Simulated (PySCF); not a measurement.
Several orderings of computed values.

Species are written as SMILES; each is one conformer at its optimised geometry, gas phase, non-relativistic unless stated. Electronic properties by PySCF.

The conformers computed, where there is a choice (atom-mapped SMILES and torsion angles):
- `[CH2:1]=[CH:2][CH:3][Cl:4]`: C1–C2–C3–Cl4 180°
- `[CH2:1]=[C:2][CH2:3][Cl:4]`: C1–C2–C3–Cl4 0°
- `[CH2:1]=[CH:2][C@:3]1([CH3:4])[CH2:5][O:6][SiH:7][O:8]1`: C1–C2–C3–C4 -127°
- `[CH2:1]=[CH:2][CH2:3][CH2:4][C:5](=[O:6])[O:7][SiH2:8]`: C1–C2–C3–C4 -117°, C2–C3–C4–C5 -173°, C3–C4–C5–O6 26°, C4–C5–O7–Si8 177°

Question: Rank by isotropic g value, highest first (unrestricted B3LYP/pcH-1, mean-field spin–orbit at GFN2-xTB geometries).
A. `C=CCCC(=O)O[SiH2]` [radical]
B. `O=C1C[CH]C1` [radical]
C. `C=C[CH]Cl` [radical]
D. `C=[C]CCl` [radical]
E. `O1C[C@](O[SiH]1)(C=C)C` [radical]

Answer: D (2.00561), C (2.00500), B (2.00263), A (2.00246), E (2.00200).

Q: Give the two extremes of that set as shifts from the free-electron value 2.002319.

A: `C=C[C@]1(C)CO[SiH]O1` [doublet state]: -320 ppm; `C=[C]CCl` [doublet state]: +3290 ppm.

Question: Rank by smallest rotational constant, highest first (GFN2-xTB).
A. `C=CCCC(=O)O[SiH2]` [radical]
B. `C=C[C@]1(C)CO[SiH]O1` [radical]
C. `C=C[CH]Cl` [radical]
D. `C([C]=C)Cl` [radical]
E. `O=C1C[CH]C1` [radical]

Answer: E (3.744 GHz), D (2.704 GHz), C (2.530 GHz), B (1.385 GHz), A (0.581 GHz).

Q: Give the two extremes of that set in cm⁻¹.

A: `C=CCCC(=O)O[SiH2]` [doublet state]: 0.0194 cm⁻¹; `O=C1C[CH]C1` [doublet state]: 0.1249 cm⁻¹.

Cost: 5 timed runs behind this (inputs of 8 to 17 atoms) took 13 s to 3.1 min of wall time each (median 17 s), on one thread of various Arm Neoverse processors. The hosts were shared, so the times are rough.
